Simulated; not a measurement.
Program: an electronic-structure code. Geometries: PBE0-D4/def2-TZVP. ΔE: electronic, gas phase. CCSD(T)/CBS adds triple-zeta CCSD(T) − MP2 to the extrapolated MP2 energy (def2 sets, frozen cores). Functionals use def2-TZVPP. B3LYP here is the variant with VWN-RPA as its local correlation; programs differ in this. Each species was taken in one conformer, which may not be the lowest.

Reaction (ligand exchange at the Si–N bond): `NCN[SiH2]N` + `N=C(F)S` → `N=C(F)S[SiH2]N` + `NCN`

| level | ΔE (kcal/mol) | difference from CCSD(T)/CBS |
| --- | --- | --- |
| r2SCAN-D4 | -1.8 | -0.6 |
| PBE0-D4 | -2.3 | -1.1 |
| B3LYP-D4 | -1.1 | 0.1 |
| ωB97X-V | -1.6 | -0.4 |
| ωB97M-V | -1.3 | -0.1 |
| PBE | -2.6 | -1.4 |
| PBE0 | -2.2 | -1.0 |
| B3LYP | -0.8 | 0.4 |
| HF/def2-TZVPP | 0.3 | 1.5 |
| MP2/def2-TZVPP | -1.1 | 0.1 |
| SCS-MP2/def2-TZVPP | -0.7 | 0.5 |
| CCSD/def2-TZVPP | -0.4 | 0.8 |
| MP2/def2-QZVPP | -1.2 | 0.0 |
| HF/CBS(def2) | 0.7 | 1.9 |
| MP2/CBS(def2) | -1.5 | -0.3 |
| CCSD/CBS(def2) | -0.8 | 0.4 |
| CCSD(T)/CBS | -1.2 | 0 |

Largest T1 diagnostic among the species: 0.014.

In def2-TZVPP, CCSD(T) changes the Hartree–Fock value by −1.2 kcal/mol (the triples alone add −0.4 kcal/mol) and MP2 changes it by −1.4 kcal/mol.

CCSD(T)/CBS has its own doubt, a few kJ/mol and more with outer-core shells, so smaller differences from it don't rank the levels.

Wall times of runs on species here (6 to 14 atoms): PBE0-D4/def2-TZVPP single point (4 runs), 1.2 to 5.5 s each; CCSD(T)/def2-TZVPP single point (4 runs), 12 s to 6.7 min each. They ran on 2 to 4 threads of various AMD EPYC and Arm Neoverse processors (where recorded). Some hosts were shared with other jobs. The program was a development build.
